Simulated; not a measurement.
## Worked example: C2H8InN + BH2O → C2H7InN + BH2(OH)

Gas-phase species: C2H8InN `C[N](C)[InH2]`, singlet; BH2O `B[O]`, doublet; C2H7InN `C[N](C)[InH]`, doublet; BH2(OH), singlet. A radical takes H: the energy is the difference in strength between the In–H bond broken and the O–H bond made.

Shapes, held fixed at every level: PBE0-D4/def2-TZVP. Flexible molecules stand in one conformer, not always the lowest. Programs: an electronic-structure code. Electronic energies: no zero-point or thermal term.

At CCSD(T)/def2-TZVPP; 1 Eh = 2625.50 kJ/mol:

```
species  energy (Eh)
C2H8InN  -324.999034
   BH2O  -101.079602
C2H7InN  -324.378305
BH2(OH)  -101.752038
```

Task: Work out ΔE of the reaction at this level.

Result: 
1. Products less reactants: (-324.378305) + (-101.752038) − [(-324.999034) + (-101.079602)] = -0.051707 Eh = -135.8 kJ/mol.

Other levels give -180.2 (MP2/def2-TZVPP) to -106.9 kJ/mol (HF/def2-TZVPP). No measured value is set beside it here. T1 is large for BH2O (0.040), so single-reference values are less sure there. Open shells run unrestricted. For atoms past krypton def2 sets carry core potentials with scalar relativity. Outer-core shells of In are correlated, in sets that cover them unevenly.

Run times: 19 timed runs behind this (inputs of 4 to 12 atoms) needed 0.95 s to 2.9 min of wall time each (median 5.5 s), on 2 to 4 threads of AMD EPYC 7R13 (where recorded), plus one NVIDIA H100 GPU for one of the runs. Some hosts and some GPUs were shared, and the program was a development build.
